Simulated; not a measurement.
Values are calculated unless marked as measured or tabulated.
Q: All-electron atom: Th in [Rn] 6d2 7s1.5 7p0.5 (fractional occupations, a model configuration). Level of theory: scalar-relativistic Kohn-Sham, PBE, spin-polarised, spherical densities, finite nucleus; open shells are filled with parallel spins first (spin-orbit coupling, left out, can overturn this in heavy ions); Fermi nuclear charge, rms radius 5.7848 fm (a radial shooting solver on a logarithmic mesh with Libxc functionals). Some entries of the table are withheld. Estimate them.

orbital,occ.,eigenvalue (hartree),r(max) (bohr)
1s up,1,-4039.139,0.008453
1s down,1,-4039.139,0.008453
2s up,1,-749.1098,0.04996
2s down,1,-749.1087,0.04996
2p up,3,-627.3620,0.04243
2p down,3,-627.3611,0.04243
3s up,1,-187.7803,0.1412
3s down,1,-187.7798,0.1412
3p up,3,-153.7649,0.1434
3p down,3,-153.7643,0.1434
3d up,5,-123.1404,0.1171
3d down,5,-123.1395,0.1171
4s up,1,-47.22607,0.3150
4s down,1,-47.22506,0.3150
4p up,3,-36.09726,0.3355
4p down,3,-36.09630,0.3356
4d up,5,-24.52072,0.3390
4d down,5,-24.51958,0.3390
4f up,7,-12.12685,0.2963
4f down,7,-12.12561,0.2963
5s up,1,-10.41628,0.6600
5s down,1,-10.41282,0.6600
5p up,3,-7.02467,0.7326
5p down,3,-7.02143,0.7327
5d up,5,-3.36146,0.8340
5d down,5,-3.35828,0.8341
6s up,1,-1.70951,1.414
6s down,1,-1.69458,1.411
6p up,3,-0.88933,1.682
6p down,3,-0.86161,1.672
7s up,1,-0.19251,3.482
6d up,2,(1),2.426
7s down,0.5,-0.14877,3.506
6d down,0,(2),2.393
7p up,0.5,-0.06660,(3)
7p down,0,-0.03547,(4)

A: 
(1) 6d up eigenvalue (hartree): -0.14877
(2) 6d down eigenvalue (hartree): -0.10388
(3) 7p up r(max) (bohr): 4.726
(4) 7p down r(max) (bohr): 4.991

Cost: the run behind this took 0.35 s on one thread (processor not recorded).
